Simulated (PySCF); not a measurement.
1,4-Dioxane, C4H8O2, SMILES C1COCCO1, in a twist-boat conformation, not the lower-energy chair that the real molecule takes. Geometry: PBE-D3(BJ)/def2-SVP. Other conformers were not sampled.

Task: Give the geometry of this twist-boat local minimum at PBE-D3(BJ)/def2-SVP (PySCF confirms it by a frequency run) as bond lengths and angles, and its point group. (The exact figures need the calculation; the answer reports its results.)

Result: This is not unique; one that fits is point group D2.
Atoms: C1 C2 O3 C4 C5 O6 H7 H8 H9 H10 H11 H12 H13 H14. Bonds (Å): C1–C2 1.523, C1–O6 1.424, C1–H7 1.111, C1–H8 1.118, C2–O3 1.424, C2–H9 1.111, C2–H10 1.118, O3–C4 1.424, C4–C5 1.523, C4–H11 1.118, C4–H12 1.111, C5–O6 1.424, C5–H13 1.111, C5–H14 1.118. Bond angles (°): C2–C1–O6 112.0, C2–C1–H7 110.2, C2–C1–H8 109.2, O6–C1–H7 107.5, O6–C1–H8 110.6, H7–C1–H8 107.2, C1–C2–O3 112.0, C1–C2–H9 110.2, C1–C2–H10 109.2, O3–C2–H9 107.5, O3–C2–H10 110.6, H9–C2–H10 107.2, C2–O3–C4 113.5, O3–C4–C5 112.0, O3–C4–H11 110.6, O3–C4–H12 107.5, C5–C4–H11 109.2, C5–C4–H12 110.2, H11–C4–H12 107.2, C4–C5–O6 112.0, C4–C5–H13 110.2, C4–C5–H14 109.2, O6–C5–H13 107.5, O6–C5–H14 110.6, H13–C5–H14 107.2, C1–O6–C5 113.5.
Charge 0, spin multiplicity 1.
